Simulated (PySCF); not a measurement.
**29Si chemical shifts**

- shielding tensors at PBE0/pcSseg-1 (GIAO)
- geometry: GFN2-xTB
- code: PySCF 2.14
- a single conformation, one averaged value for each set of equivalent atoms, no solvent, no relativistic terms

Shieldings were converted by a linear fit to measured shifts: 29Si (scatter 8.9 ppm rms, 25.8 ppm with the 6 outliers that the fit left out vs TMS, solution or neat liquid). Occasional misses reach two or three times the rms, and more in compound classes unlike the fitted ones.

Q: Give the 29Si shifts of `CCC1=C[Si@H](F)C=CO1`, `CC#CC[SiH2]O/C=C\F`, `C[Si@@H](P)[Si@H](C=O)O[SiH3]`, `FC(F)(F)[SiH2][SiH2]C1CC1`, `FC(F)(F)[Si@H]1CCC[SiH2]1`, `CC[Si@H]([SiH3])OC(=O)OC`, `COC[SiH2][SiH2]OC(C)=O`, `CC(C)OC(=O)[SiH2]O[SiH3]`.

A: 
| compound | environment | δ (ppm) |
| --- | --- | --- |
| CCC1=C[Si@H](F)C=CO1 | silicon bonded to 2 C, F, H, in a 6-membered ring | -30.8 |
| CC#CC[SiH2]O/C=C\F | silicon bonded to C, O, 2 H | -20.7 |
| [CH3:1][Si@@H:2]([PH2:3])[Si@H:4]([CH:5]=[O:6])[O:7][SiH3:8] | Si8: silicon bonded to O, 3 H | -37.4 |
| [CH3:1][Si@@H:2]([PH2:3])[Si@H:4]([CH:5]=[O:6])[O:7][SiH3:8] | Si4: silicon bonded to C, O, Si, H | -38.5 |
| [CH3:1][Si@@H:2]([PH2:3])[Si@H:4]([CH:5]=[O:6])[O:7][SiH3:8] | Si2: silicon bonded to C, P, Si, H | -53.9 |
| [F:1][C:2]([F:3])([F:4])[SiH2:5][SiH2:6][CH:7]1[CH2:8][CH2:9]1 | Si6: silicon bonded to C, Si, 2 H | -55.3 |
| [F:1][C:2]([F:3])([F:4])[SiH2:5][SiH2:6][CH:7]1[CH2:8][CH2:9]1 | Si5: silicon bonded to C, Si, 2 H | -67.5 |
| [F:1][C:2]([F:3])([F:4])[Si@H:5]1[CH2:6][CH2:7][CH2:8][SiH2:9]1 | Si5: silicon bonded to 2 C, Si, H, in a 5-membered ring | -31.1 |
| [F:1][C:2]([F:3])([F:4])[Si@H:5]1[CH2:6][CH2:7][CH2:8][SiH2:9]1 | Si9: silicon bonded to C, Si, 2 H, in a 5-membered ring | -66.8 |
| [CH3:1][CH2:2][Si@H:3]([SiH3:4])[O:5][C:6](=[O:7])[O:8][CH3:9] | Si3: silicon bonded to C, O, Si, H | -0.1 |
| [CH3:1][CH2:2][Si@H:3]([SiH3:4])[O:5][C:6](=[O:7])[O:8][CH3:9] | Si4: silicon bonded to Si, 3 H | -106.0 |
| [CH3:1][O:2][CH2:3][SiH2:4][SiH2:5][O:6][C:7]([CH3:8])=[O:9] | Si5: silicon bonded to O, Si, 2 H | -30.7 |
| [CH3:1][O:2][CH2:3][SiH2:4][SiH2:5][O:6][C:7]([CH3:8])=[O:9] | Si4: silicon bonded to C, Si, 2 H | -62.5 |
| [CH3:1][CH:2]([CH3:3])[O:4][C:5](=[O:6])[SiH2:7][O:8][SiH3:9] | Si9: silicon bonded to O, 3 H | -38.0 |
| [CH3:1][CH:2]([CH3:3])[O:4][C:5](=[O:6])[SiH2:7][O:8][SiH3:9] | Si7: silicon bonded to C, O, 2 H | -51.6 |

Cost: 8 timed runs behind this (PBE0/pcSseg-1 NMR shielding; inputs of 18 to 21 atoms) needed 29 s to 2.5 min of wall time each (median 91 s), on one thread of various Arm Neoverse and Intel Xeon processors. The hosts were shared with other jobs.
